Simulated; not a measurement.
Relaxation of [WO2F]+ (start shape: T-shaped, trans F/O). Method: PBE0-D3(BJ)/def2-TZVP with def2 ECPs, restricted.

Input:
```yaml
crystal:
  periodic: [false, false, false]
  atoms:
    - { symbol: W, position_ang: [-0.4965, 0.0, -0.0334] }
    - { symbol: F, position_ang: [-0.4965, 0.0, 2.0861] }
    - { symbol: O, position_ang: [-0.4965, 0.0, -2.0193] }
    - { symbol: O, position_ang: [1.4894, 0.0, -0.0334] }
basis:
  gaussian: { orbitals: def2-TZVP }
hamiltonian:
  xc: pbe0
  dispersion: d3bj
total_charge: 1
magnetization:
  spin_polarized: false
relax:
  f_tol: 0.004
  max_steps: 150
  escape_saddle: false
```

Output:

```
[...]
integrals: 0.05 GiB planned
858 factors; their error is unknown
mean field: 0.44 GiB planned
mean field -8624.60490582 eV, -316.9483843216 hartree, gradient 1.1e-5 eV, S^2 0.000000; 0 other end points of the search recorded, 0 dependent functions left out
the calculation of the forces begins
reference -8624.60493177 eV, -316.9483852754 hartree; 19, 19 occupied and 114, 114 virtual orbitals, 858 factors
relax step   3: F+E_penalty+E_count = -8624.66174509 eV  Δ(F+E_penalty+E_count) = -9.149e-1 eV  max|allowed force component| = 3.142e0 eV/Å  Δτ_max = 0.1948 Å  (49 SCF iters, accepted)
these checks for a lower state are left out or cut short: starts, cluster_reference, orbital_swaps, neighbouring_geometries, increment
integrals: 0.05 GiB planned
858 factors; their error is unknown
mean field: 0.44 GiB planned
mean field evaluation 64: about -8625.0601 eV, gradient 1.3e-5 eV
mean field -8625.06006327 eV, -316.9651110495 hartree, gradient 1.3e-5 eV, S^2 0.000000; 0 other end points of the search recorded, 0 dependent functions left out
the calculation of the forces begins
reference -8625.06008972 eV, -316.9651120217 hartree; 19, 19 occupied and 114, 114 virtual orbitals, 858 factors
relax step   4: F+E_penalty+E_count = -8625.11675709 eV  Δ(F+E_penalty+E_count) = -4.550e-1 eV  max|allowed force component| = 1.434e0 eV/Å  Δτ_max = 0.1996 Å  (45 SCF iters, accepted)
these checks for a lower state are left out or cut short: starts, cluster_reference, orbital_swaps, neighbouring_geometries, increment
integrals: 0.05 GiB planned
858 factors; their error is unknown
mean field: 0.44 GiB planned
mean field -8625.10851199 eV, -316.9668915071 hartree, gradient 2.2e-5 eV, S^2 0.000000; 0 other end points of the search recorded, 0 dependent functions left out
the calculation of the forces begins
reference -8625.10853851 eV, -316.9668924816 hartree; 19, 19 occupied and 114, 114 virtual orbitals, 858 factors
relax step   5: F+E_penalty+E_count = -8625.16509883 eV  Δ(F+E_penalty+E_count) = -4.834e-2 eV  max|allowed force component| = 1.236e-1 eV/Å  Δτ_max = 0.0693 Å  (41 SCF iters, accepted)
these checks for a lower state are left out or cut short: starts, cluster_reference, orbital_swaps, neighbouring_geometries, increment
integrals: 0.05 GiB planned
858 factors; their error is unknown
mean field: 0.44 GiB planned
mean field -8625.10922752 eV, -316.9669178022 hartree, gradient 1.5e-5 eV, S^2 0.000000; 0 other end points of the search recorded, 0 dependent functions left out
the calculation of the forces begins
reference -8625.10925406 eV, -316.9669187776 hartree; 19, 19 occupied and 114, 114 virtual orbitals, 858 factors
relax step   6: F+E_penalty+E_count = -8625.16583765 eV  Δ(F+E_penalty+E_count) = -7.388e-4 eV  max|allowed force component| = 1.094e-1 eV/Å  Δτ_max = 0.0094 Å  (37 SCF iters, accepted)
these checks for a lower state are left out or cut short: starts, cluster_reference, orbital_swaps, neighbouring_geometries, increment
integrals: 0.05 GiB planned
858 factors; their error is unknown
mean field: 0.44 GiB planned
mean field -8625.22588376 eV, -316.9712048400 hartree, gradient 1.5e-5 eV, S^2 0.000000; 0 other end points of the search recorded, 0 dependent functions left out
the calculation of the forces begins
reference -8625.22591051 eV, -316.9712058231 hartree; 19, 19 occupied and 114, 114 virtual orbitals, 858 factors
relax step   7: F+E_penalty+E_count = -8625.28253700 eV  Δ(F+E_penalty+E_count) = -1.167e-1 eV  max|allowed force component| = 1.046e0 eV/Å  Δτ_max = 0.1408 Å  (45 SCF iters, accepted)
these checks for a lower state are left out or cut short: starts, cluster_reference, orbital_swaps, neighbouring_geometries, increment
integrals: 0.05 GiB planned
858 factors; their error is unknown
mean field: 0.44 GiB planned
mean field evaluation 96: about -8625.5806 eV, gradient 7.9e-4 eV
mean field -8625.58063059 eV, -316.9842415458 hartree, gradient 8.5e-6 eV, S^2 0.000000; 0 other end points of the search recorded, 0 dependent functions left out
the calculation of the forces begins
reference -8625.58065819 eV, -316.9842425598 hartree; 19, 19 occupied and 114, 114 virtual orbitals, 858 factors
relax step   8: F+E_penalty+E_count = -8625.63764129 eV  Δ(F+E_penalty+E_count) = -3.551e-1 eV  max|allowed force component| = 1.998e0 eV/Å  Δτ_max = 0.2000 Å  (45 SCF iters, accepted)
these checks for a lower state are left out or cut short: starts, cluster_reference, orbital_swaps, neighbouring_geometries, increment
integrals: 0.05 GiB planned
858 factors; their error is unknown
mean field: 0.44 GiB planned
mean field -8625.75790549 eV, -316.9907562780 hartree, gradient 1.7e-5 eV, S^2 0.000000; 0 other end points of the search recorded, 0 dependent functions left out
the calculation of the forces begins
reference -8625.75793345 eV, -316.9907573054 hartree; 19, 19 occupied and 114, 114 virtual orbitals, 858 factors
relax step   9: F+E_penalty+E_count = -8625.81571418 eV  Δ(F+E_penalty+E_count) = -1.781e-1 eV  max|allowed force component| = 3.182e0 eV/Å  Δτ_max = 0.1955 Å  (44 SCF iters, accepted)
these checks for a lower state are left out or cut short: starts, cluster_reference, orbital_swaps, neighbouring_geometries, increment
integrals: 0.05 GiB planned
858 factors; their error is unknown
mean field: 0.45 GiB planned
mean field -8625.90972620 eV, -316.9963355864 hartree, gradient 1.2e-5 eV, S^2 0.000000; 0 other end points of the search recorded, 0 dependent functions left out
the calculation of the forces begins
reference -8625.90975437 eV, -316.9963366216 hartree; 19, 19 occupied and 114, 114 virtual orbitals, 858 factors
relax step  10: F+E_penalty+E_count = -8625.96779033 eV  Δ(F+E_penalty+E_count) = -1.521e-1 eV  max|allowed force component| = 3.247e-1 eV/Å  Δτ_max = 0.0478 Å  (40 SCF iters, accepted)
these checks for a lower state are left out or cut short: starts, cluster_reference, orbital_swaps, neighbouring_geometries, increment
integrals: 0.05 GiB planned
858 factors; their error is unknown
mean field: 0.45 GiB planned
mean field -8625.91095876 eV, -316.9963808819 hartree, gradient 1.2e-5 eV, S^2 0.000000; 0 other end points of the search recorded, 0 dependent functions left out
the calculation of the forces begins
reference -8625.91098694 eV, -316.9963819177 hartree; 19, 19 occupied and 114, 114 virtual orbitals, 858 factors
relax step  11: F+E_penalty+E_count = -8625.96901315 eV  Δ(F+E_penalty+E_count) = -1.223e-3 eV  max|allowed force component| = 1.901e-2 eV/Å  Δτ_max = 0.0038 Å  (35 SCF iters, accepted)
these checks for a lower state are left out or cut short: starts, cluster_reference, orbital_swaps, neighbouring_geometries, increment
integrals: 0.05 GiB planned
858 factors; their error is unknown
mean field: 0.45 GiB planned
mean field evaluation 128: about -8625.9110 eV, gradient 1.2e-5 eV
mean field -8625.91095032 eV, -316.9963805719 hartree, gradient 1.2e-5 eV, S^2 0.000000; 0 other end points of the search recorded, 0 dependent functions left out
the calculation of the forces begins
reference -8625.91097851 eV, -316.9963816078 hartree; 19, 19 occupied and 114, 114 virtual orbitals, 858 factors
relax step  12: F+E_penalty+E_count = -8625.96900492 eV  Δ(F+E_penalty+E_count) = +8.226e-6 eV  max|allowed force component| = 1.398e-2 eV/Å  Δτ_max = 0.0022 Å  (37 SCF iters, rejected (line search))
these checks for a lower state are left out or cut short: starts, cluster_reference, orbital_swaps, neighbouring_geometries, increment
integrals: 0.05 GiB planned
858 factors; their error is unknown
mean field: 0.45 GiB planned
mean field -8625.91097511 eV, -316.9963814830 hartree, gradient 1.2e-5 eV, S^2 0.000000; 0 other end points of the search recorded, 0 dependent functions left out
the calculation of the forces begins
reference -8625.91100330 eV, -316.9963825189 hartree; 19, 19 occupied and 114, 114 virtual orbitals, 858 factors
relax step  13: F+E_penalty+E_count = -8625.96902959 eV  Δ(F+E_penalty+E_count) = -1.644e-5 eV  max|allowed force component| = 1.276e-3 eV/Å  Δτ_max = 0.0008 Å  (38 SCF iters, accepted)
integrals: 0.05 GiB planned
858 factors; their error is unknown
mean field: 0.45 GiB planned
mean field -8625.91097511 eV, -316.9963814830 hartree, gradient 2.0e-5 eV, S^2 0.000000; 1 other end points of the search recorded, 0 dependent functions left out
the calculation of the forces begins
reference -8625.91100330 eV, -316.9963825189 hartree; 19, 19 occupied and 114, 114 virtual orbitals, 858 factors
Total energy: -8625.96905778 eV, -316.9985159815 hartree
Atom 0 at     0.013609     0.512918    -0.029311 Å, force     0.000456    -0.001276    -0.000733 eV/Å
Atom 1 at    -0.769789    -0.172518     1.447363 Å, force    -0.000205     0.000161     0.000455 eV/Å
Atom 2 at    -0.778279    -0.174688    -1.324478 Å, force    -0.000341     0.000542    -0.000029 eV/Å
Atom 3 at     1.534358    -0.165712    -0.093574 Å, force     0.000089     0.000572     0.000307 eV/Å
Dipole moment:    -0.031580     1.016422     0.051968 e Å
```

Vibrations at the relaxed geometry, end of the output:

```
these checks for a lower state are left out or cut short: stability, starts, cluster_reference, orbital_swaps, neighbouring_geometries, increment
integrals: 0.05 GiB planned
858 factors; their error is unknown
mean field: 0.45 GiB planned
mean field -8625.91103308 eV, -316.9963836132 hartree, gradient 3.0e-6 eV, S^2 0.000000; 0 other end points of the search recorded, 0 dependent functions left out
the calculation of the forces begins
reference -8625.91106127 eV, -316.9963846491 hartree; 19, 19 occupied and 114, 114 virtual orbitals, 858 factors
Total energy: -8625.96912877 eV, -316.9985185903 hartree
Atom 0 at     0.013609     0.512918    -0.029311 Å, force    -0.000017    -0.000544    -0.000521 eV/Å
Atom 1 at    -0.769789    -0.172518     1.447363 Å, force    -0.000009     0.000045     0.000446 eV/Å
Atom 2 at    -0.778278    -0.174688    -1.324478 Å, force     0.000163     0.000318    -0.000008 eV/Å
Atom 3 at     1.534358    -0.165712    -0.093574 Å, force    -0.000137     0.000180     0.000083 eV/Å
Dipole moment:    -0.031580     1.016421     0.051968 e Å
Vibrations: 252.07 270.88 398.97 777.68 1069.24 1122.74 cm⁻¹, zero-point energy 0.241247 eV
```

Outcome: the intended bonds are there, in a shape that is pyramidal, angles summing to 315°; minimum. The run left the plane of its flat start without a push: numerical noise or an electronic solution of lower symmetry broke it. Spin–orbit coupling is left out, which matters for heavy atoms. Bonds are judged by distance (1.2 times the sum of covalent radii, 1.32 for bridging hydrogen, 1.5 where pieces are held stiffly; atoms across a flat four-ring of two O, N, S or halogen bridges, and doubly bridged s-block atoms, are not joined).
